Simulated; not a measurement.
Reactions of CH₇B₂ClSi, SMILES `BC([SiH3])BCl`.

Isolated molecules relaxed with PBE0-D4/def2-TZVP; ΔE leaves out vibrations. CCSD(T)/CBS adds triple-zeta CCSD(T) − MP2 to the extrapolated MP2 energy (def2 sets, frozen cores). This one scheme is used for every species. Functionals use def2-TZVPP. B3LYP here is the variant with VWN-RPA as its local correlation; programs differ in this. For Ge outer-core shells are correlated without core-valence functions, which leaves a few kJ/mol of doubt a bond. Scalar relativity is left out up to krypton. One conformer a species, not always the lowest.

| reaction | CCSD(T)/CBS(def2) (eV) |
| --- | --- |
| `BC([SiH3])BCl` + `OCS` → `SCOBCl` + `BC[SiH3]` | -1.13 |
| `BC([SiH3])BCl` + `C[S][ZnH]` → `CSBCl` + `B[CH]([SiH3])[ZnH]` | ? |
| `BC([SiH3])BCl` + `BO[SiH3]` → `[SiH3]OBCl` + `BC(B)[SiH3]` | -0.02 |
| `BC([SiH3])BCl` + `S[SiH2]S` → `[SiH3]S[SiH2]S` + `BCBCl` | -0.36 |
| `BC([SiH3])BCl` + `CN[SiH2]OC` → `BN[SiH2]OC` + `CC([SiH3])BCl` | -1.33 |
| `BC([SiH3])BCl` + `FCN[SiH3]` → `[SiH3]NCBCl` + `BC(F)[SiH3]` | ? |
| `BC([SiH3])BCl` + `[AlH2][GeH3]` → `[AlH2][BH]Cl` + `B[CH]([SiH3])[GeH3]` | 0.94 |
| `BC([SiH3])BCl` + `[BH2][AlH2]` → `[BH2][AlH][SiH3]` + `BCBCl` | ? |
| `BC([SiH3])BCl` + `[OH][GeH]([OH])[SiH3]` → `BC([SiH3])B[SiH3]` + `[OH][GeH]([OH])[Cl]` | 0.37 |
| `BC([SiH3])BCl` + CH₄ → `CBCl` + `BC[SiH3]` | 0.34 |

Q: Fill in the missing values. (Best estimate.)

A: The calculation gave: `BC([SiH3])BCl` + `C[S][ZnH]` → `CSBCl` + `B[CH]([SiH3])[ZnH]`: +0.02 eV; `BC([SiH3])BCl` + `FCN[SiH3]` → `[SiH3]NCBCl` + `BC(F)[SiH3]`: +1.16 eV; `BC([SiH3])BCl` + `[BH2][AlH2]` → `[BH2][AlH][SiH3]` + `BCBCl`: +0.20 eV.

Largest T1 diagnostic: 0.014, for `C[S][ZnH]`.

Wall times of runs on species here (5 to 15 atoms): PBE0-D4/def2-TZVPP single point (29 runs), 0.25 to 5.5 s each on 2 to 4 threads, plus one NVIDIA H100 GPU for one of the runs; PBE0-D4/def2-TZVP vibrational analysis (19 runs), 1.7 s to 3.2 min each on 2 to 4 threads. They ran on various AMD EPYC, Arm Neoverse and Intel Xeon processors (where recorded). Some hosts and some GPUs were shared, so the times are rough. The program was a development build.
